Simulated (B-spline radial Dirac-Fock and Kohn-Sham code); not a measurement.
Calculated with a radial finite-basis atomic code, using relaxed Dirac-Fock hole states (ΔSCF) with Breit and QED corrections and a finite nucleus. Free atoms and ions in their tabulated ground configurations, energies from the vacuum level.

Problem. Order these levels by binding energy, lowest first.
A. Gd⁶⁺ 1s
B. Ts 2p1/2
C. Os 1s
D. Og 2s
E. Ra⁵⁺ 1s
F. Au⁴⁺ 1s

Solution. B (43989.2 eV), D (46380.9 eV), A (50335.6 eV), C (73878.1 eV), F (80784.0 eV), E (103971.6 eV).
